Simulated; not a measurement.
Isoelectronic series with 71 electrons, all held in the configuration [Xe] 4f14 5d3, which need not be the ground one along the series. Calculated with a radial shooting solver on a logarithmic mesh with Libxc functionals: Dirac Kohn-Sham, PBE, spin-unpolarised, spherical densities, point nucleus; open shells fill j = l - 1/2 first. Total energies (hartree) and mean radii <r> (bohr) (* marks an orbital that is empty in some or all of the ions):

[
 {"ion": "Pu23+", "E (hartree)": "-29498.0341", "5d5/2*": "0.7477", "5d3/2": "0.7310", "5p3/2": "0.6912"},
 {"ion": "Cm25+", "E (hartree)": "-31128.3598", "5d5/2*": "0.7127", "5d3/2": "0.6963", "5p3/2": "0.6626"},
 {"ion": "Cf27+", "E (hartree)": "-32820.4221", "5d5/2*": "0.6812", "5d3/2": "0.6650", "5p3/2": "0.6362"},
 {"ion": "Fm29+", "E (hartree)": "-34576.9426", "5d5/2*": "0.6525", "5d3/2": "0.6366", "5p3/2": "0.6120"},
 {"ion": "No31+", "E (hartree)": "-36401.0033", "5d5/2*": "0.6263", "5d3/2": "0.6106", "5p3/2": "0.5896"},
 {"ion": "Rf33+", "E (hartree)": "-38296.1165", "5d5/2*": "0.6023", "5d3/2": "0.5867", "5p3/2": "0.5687"},
 {"ion": "Sg35+", "E (hartree)": "-40266.3149", "5d5/2*": "0.5801", "5d3/2": "0.5646", "5p3/2": "0.5493"},
 {"ion": "Hs37+", "E (hartree)": "-42316.2670", "5d5/2*": "0.5597", "5d3/2": "0.5442", "5p3/2": "0.5312"},
 {"ion": "Ds39+", "E (hartree)": "-44451.4305", "5d5/2*": "0.5406", "5d3/2": "0.5252", "5p3/2": "0.5143"},
 {"ion": "Cn41+", "E (hartree)": "-46678.2559", "5d5/2*": "0.5229", "5d3/2": "0.5076", "5p3/2": "0.4984"},
 {"ion": "Fl43+", "E (hartree)": "-49004.4654", "5d5/2*": "0.5064", "5d3/2": "0.4910", "5p3/2": "0.4834"},
 {"ion": "Lv45+", "E (hartree)": "-51439.4423", "5d5/2*": "0.4909", "5d3/2": "0.4755", "5p3/2": "0.4693"},
 {"ion": "Og47+", "E (hartree)": "-53994.7910", "5d5/2*": "0.4764", "5d3/2": "0.4610", "5p3/2": "0.4560"}
]

Run times: 13 timed runs behind this took 0.16 to 0.18 s of wall time each (median 0.17 s), on one thread (processor not recorded).
